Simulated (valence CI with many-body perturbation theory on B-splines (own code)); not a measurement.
Values are calculated unless marked as measured or tabulated.
**Level structure of Ac50+**

Method: valence CI with perturbative core correlation (CI+MBPT): three valence electrons over a frozen Dirac-Fock core [Kr], a basis of 7 s, 7 p, 8 d, 6 f, 4 g, 1 h functions for each j, with the one-electron correlation potential Σ1 (screened to all orders), the two-electron term Σ2, the three-electron term Σ3, Breit, model QED; selected single and double excitations, second order for the rest, scaled by the run's own slope (own B-spline code, finite nucleus).

The last digits are not significant, and no measured levels were compared; by estimate large intervals hold to a few tenths of a per cent, small ones and those within an open d or f shell to about a per cent. Only levels of the ground parity were solved; by the run's estimate the other parity begins above the list, which can be wrong where configurations are misplaced.

Levels 1 to 19 of 19, with energies above the lowest level, (4d3/2^3) J=3/2. "Leading %" is the weight of the configuration and term that name the level; weights of strongly mixed levels are sums over their largest components and can fall short, so below about 35 % the name and the second component can differ from the true leading terms, or belong to a minority configuration. In the jj column 3d3/2^4 stands for four electrons in 3d with j = 3/2.

```csv
No.,Configuration,Term,J,E (cm⁻¹),Leading %,Second component,Leading jj,g
1,4d3,4F,3/2,0,41,41 % 4d3 2D,4d3/2^3 (99 %),0.742
2,4d3,4F,5/2,363720,80,18 % 4d3 2D,4d3/2^2 4d5/2 (99 %),1.059
3,4d3,4P,3/2,386460,38,34 % 4d3 4F,4d3/2^2 4d5/2 (99 %),1.163
4,4d3,2H,9/2,407250,48,41 % 4d3 2G,4d3/2^2 4d5/2 (100 %),1.030
5,4d3,2G,7/2,407690,50,28 % 4d3 4F,4d3/2^2 4d5/2 (98 %),1.035
6,4d3,4P,1/2,409260,57,43 % 4d3 2P,4d3/2^2 4d5/2 (100 %),1.794
7,4d3,2D,5/2,504880,48,27 % 4d3 4P,4d3/2^2 4d5/2 (98 %),1.219
8,4d3,4F,7/2,763660,70,28 % 4d3 2G,4d3/2 4d5/2^2 (99 %),1.133
9,4d3,4F,9/2,785340,49,40 % 4d3 2H,4d3/2 4d5/2^2 (99 %),1.132
10,4d3,4P,3/2,802150,40,37 % 4d3 2D,4d3/2 4d5/2^2 (100 %),1.104
11,4d3,2P,1/2,814760,57,43 % 4d3 4P,4d3/2 4d5/2^2 (100 %),1.529
12,4d3,4P,5/2,816970,45,33 % 4d3 2D,4d3/2 4d5/2^2 (98 %),1.321
13,4d3,2H,11/2,824410,100,,4d3/2 4d5/2^2 (100 %),1.084
14,4d3,2F,5/2,857340,43,43 % 4d3 2D,4d3/2 4d5/2^2 (99 %),1.081
15,4d3,2F,7/2,858020,76,22 % 4d3 2G,4d3/2 4d5/2^2 (99 %),1.081
16,4d3,2D,3/2,940170,83,13 % 4d3 2P,4d3/2 4d5/2^2 (98 %),0.862
17,4d3,2G,9/2,1184700,48,40 % 4d3 4F,4d5/2^3 (99 %),1.171
18,4d3,2P,3/2,1236900,44,38 % 4d3 2D,4d5/2^3 (98 %),1.160
19,4d3,2D,5/2,1278400,58,21 % 4d3 2F,4d5/2^3 (98 %),1.173
```

The ionisation energy to 4d2 3F_2 of the next ion comes out as 2834.2 eV (NIST: 2833 ± 4 eV (theoretical)). All 19 levels together are meant to be complete up to 1329600 cm⁻¹.

Run time: the run behind this needed 38 s of wall time on one thread of Arm Neoverse V1. The host was shared, so the time is rough.
